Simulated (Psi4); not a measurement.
Here is a job for Psi4.
```
memory 2 GB

molecule mol {
0 2
  Te   -0.000000   -0.000000   -0.031107
  H     0.000000    0.000000    3.266229
}

set basis def2-sv(p)
set reference uks

energy('b3lyp')
print_variables()
```

Task: What number of basis functions does B3LYP/def2-SV(P) (Psi4) give?

Result: 28

Task: Give the total energy at the level B3LYP/def2-SV(P).

Result: -268.517956 Ha

Task: Predict the nuclear repulsion energy from B3LYP/def2-SV(P).

Result: 3.8517 Eh

The Te–H bond is stretched here to twice its normal length. The total energy is that of an excited state on which the SCF converged: the unpaired electron sits in a σ orbital and one of the Te 5p π orbitals is empty, whereas the ground state of TeH is ²Π.
